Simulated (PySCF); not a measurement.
## Telling isomers of C7H10O2Si apart by NMR

[PySCF: GFN2-xTB structure; PBE0/pcSseg-1 with gauge-including orbitals; non-relativistic; one conformer; no solvent model; rapidly exchanging positions averaged]

Scale: TMS for $^{1}$H (31.72 ppm) and $^{13}$C (186.93 ppm) (reference shieldings calculated alike). Where no couplings were computed, multiplicities follow the n + 1 count of equivalent neighbours, and m marks all less simple cases (inequivalent or close neighbours, rings, F or P nearby). Acid and N–H amide carbonyl carbons lie up to 10 ppm further downfield in solution (hydrogen bonding). Shifts are as computed. Against solution values, carbons near 30 ppm lie about +3 ppm off and those near 130 ppm about +5 ppm. Of 1309 compounds with measured shifts, 239 miss one by over three times the rms of a fit or turn the order of signals round; such compounds aren't used in these exercises. OH and NH positions are gas-phase values without hydrogen bonding to other molecules.

(1) Tabulate the signals of `Cc1cc(O)cc(O[SiH3])c1`, `O=C(O)C1([C@H]2C=C[SiH2]2)CC1`, `O=C1CC=C[Si@]12CCOC2`, `O=CC1=CC(CO[SiH3])=CC1`, `C=CC1=CC=C(CO)O[SiH2]1` and their relative energies.

(2) What is the quickest way to tell O=C1CC=C[Si@]12CCOC2 from O=CC1=CC(CO[SiH3])=CC1?

(3) What is the quickest way to tell O=C(O)C1([C@H]2C=C[SiH2]2)CC1 from O=CC1=CC(CO[SiH3])=CC1?

(4) What is the quickest way to tell O=C(O)C1([C@H]2C=C[SiH2]2)CC1 from C=CC1=CC=C(CO)O[SiH2]1?

Results:

(1) 
```json
{"SMILES": "Cc1cc(O)cc(O[SiH3])c1", "carbon types": "3×C 3×CH 1×CH3", "δC": "164.3, 162.7, 147.4, 117.6, 112.7, 100.5, 23.9", "δH": "6.66 (s, 1H), 6.60 (s, 1H), 5.73 (s, 1H), 5.11 (s, 3H), 4.14 (br s, 1H), 2.40 (s, 3H)", "E rel. (kcal/mol)": "0.0"}
{"SMILES": "O=C(O)C1([C@H]2C=C[SiH2]2)CC1", "carbon types": "2×C 3×CH 2×CH2", "δC": "185.3, 158.0, 154.1, 40.6, 26.1, 18.7, 15.8", "δH": "6.84 (m, 1H), 6.48 (m, 1H), 5.93 (br s, 1H), 5.13 (m, 1H), 4.76 (m, 1H), 2.78 (m, 1H), 1.71 (m, 1H), 1.23 (m, 1H), 1.10 (m, 1H), 0.90 (m, 1H)", "E rel. (kcal/mol)": "46.0"}
{"SMILES": "O=C1CC=C[Si@]12CCOC2", "carbon types": "1×C 2×CH 4×CH2", "δC": "257.3, 158.7, 137.6, 73.3, 60.9, 52.7, 17.7", "δH": "7.54 (m, 1H), 6.72 (d, 1H), 4.50 (m, 1H), 3.96 (m, 1H), 3.36 (m, 1H), 3.22 (m, 1H), 2.89 (m, 1H), 2.83 (m, 1H), 1.23 (m, 1H), 0.97 (m, 1H)", "E rel. (kcal/mol)": "34.7"}
{"SMILES": "O=CC1=CC(CO[SiH3])=CC1", "carbon types": "2×C 3×CH 2×CH2", "δC": "188.3, 157.6, 154.0, 152.0, 146.8, 67.4, 42.3", "δH": "10.10 (s, 1H), 7.28 (t, 1H), 7.11 (s, 1H), 5.04 (s, 3H), 4.84 (s, 2H), 3.43 (m, 2H)", "E rel. (kcal/mol)": "29.9"}
{"SMILES": "C=CC1=CC=C(CO)O[SiH2]1", "carbon types": "2×C 3×CH 2×CH2", "δC": "165.7, 149.9, 148.8, 126.3, 119.1, 103.1, 68.0", "δH": "6.87 (d, 1H), 6.80 (m, 1H), 6.02 (s, 2H), 5.31 (m, 1H), 5.22 (d, 1H), 4.75 (m, 1H), 4.57 (s, 2H), 1.91 (br s, 1H)", "E rel. (kcal/mol)": "28.6"}
```

Energies are electronic energies at PBE0/pcSseg-1 on these geometries, without zero-point or thermal terms, each for the one conformer computed, which needn't be the lowest.

(2) Both give the same number of carbon signals, but DEPT or the intensities differ. The first has a carbonyl carbon (C) at 257.3 ppm, the second an α carbon of a C=C–C=O unit (C) at 157.6 ppm. Their most deshielded carbons lie at 257.3 and 188.3 ppm. In the proton spectra the most deshielded non-exchanging signals are 7.54 (m, 1H) and 10.10 (s, 1H).

(3) Both give the same number of carbon signals, with the same numbers of each carbon type, so the positions decide. The first has an allylic sp3 CH bonded to Si at 40.6 ppm, the second an allylic sp3 CH2 bonded to O at 67.4 ppm. Their most deshielded carbons lie at 185.3 and 188.3 ppm. In the proton spectra the most deshielded non-exchanging signals are 6.84 (m, 1H) and 10.10 (s, 1H).

(4) Both give the same number of carbon signals, with the same numbers of each carbon type, so the positions decide. The first has an allylic sp3 CH bonded to Si at 40.6 ppm, the second a terminal =CH2 carbon at 119.1 ppm. Their most deshielded carbons lie at 185.3 and 165.7 ppm.

Run times: 5 timed runs behind this (PBE0/pcSseg-1 NMR shielding; inputs of 20 atoms) took 50 s to 2.1 min of wall time each (median 1.9 min), on one thread of Arm Neoverse N1 or Arm Neoverse V1. The hosts were shared with other jobs.
